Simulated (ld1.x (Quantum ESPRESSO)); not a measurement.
Scattering properties, TM semilocal potential for plutonium

```
Element                 : Pu (Z = 94)
Generator               : ld1.x (Quantum ESPRESSO) 7.5
Type                    : norm-conserving Troullier–Martins (semilocal form)
Functional              : PBE
Relativity              : scalar-relativistic
Frozen core             : [Rn]
Valence charge          : 8
Reference configuration : 5f6 6d0 7s1 7p1
Partial waves           : 7p (bound): rc 3.10 bohr; 6d (bound, empty): rc 2.65 bohr; 5f (bound): rc 1.35 bohr; 7s (bound): rc 3.05 bohr
Local potential         : the s channel
Core correction         : none
```

The phase is arctan(r·u′/u) with u = r·R(r), unwrapped; energies in Ry, scanned from -2 to 5 Ry. A pole is an energy at which the radial function vanishes at the test radius. The pseudo phase is shifted by a multiple of π to meet the all-electron one at the reference energy, and phase errors are pseudo minus all-electron; the curves can meet again beyond the range given. Levels narrower than the energy grid can be missing from the lists of poles.

```csv
channel,radius (bohr),reference energy (Ry),"poles, all-electron","poles, pseudo",unbroken range about the reference energy with phases within 0.05 rad,phase error 1 Ry above the reference energy (rad)
s,3.36,-0.35,1.35,"1.08, 3.77",below 1.2,-0.026
p,3.36,-0.12,"-1.66, 2.80","0.18, 4.46",-0.9 to 0.0,-1.793
d,3.36,-0.18,0.48,"0.48, 4.71",below 1.9,-0.003
f,3.36,-0.26,"-0.20, 3.02","-0.20, 3.03",the whole range,+0.001
```

Phases in the s channel:

```json
{"E (Ry)": "-2.00", "all-electron": "1.310", "pseudo": "1.303"}
{"E (Ry)": "-1.52", "all-electron": "1.244", "pseudo": "1.237"}
{"E (Ry)": "-1.04", "all-electron": "1.106", "pseudo": "1.099"}
{"E (Ry)": "-0.56", "all-electron": "0.652", "pseudo": "0.649"}
{"E (Ry)": "-0.08", "all-electron": "-0.791", "pseudo": "-0.800"}
{"E (Ry)": "0.40", "all-electron": "-1.333", "pseudo": "-1.353"}
{"E (Ry)": "0.88", "all-electron": "-1.492", "pseudo": "-1.524"}
{"E (Ry)": "1.36", "all-electron": "-1.572", "pseudo": "-1.631"}
{"E (Ry)": "1.84", "all-electron": "-1.630", "pseudo": "-1.768"}
{"E (Ry)": "2.32", "all-electron": "-1.686", "pseudo": "-2.480"}
{"E (Ry)": "2.80", "all-electron": "-1.756", "pseudo": "-4.434"}
{"E (Ry)": "3.28", "all-electron": "-1.876", "pseudo": "-4.633"}
{"E (Ry)": "3.76", "all-electron": "-2.209", "pseudo": "-4.711"}
{"E (Ry)": "4.24", "all-electron": "-3.559", "pseudo": "-4.769"}
{"E (Ry)": "4.72", "all-electron": "-4.319", "pseudo": "-4.839"}
```

Timing: the run behind this took 2.9 s of wall time on one thread (processor not recorded).
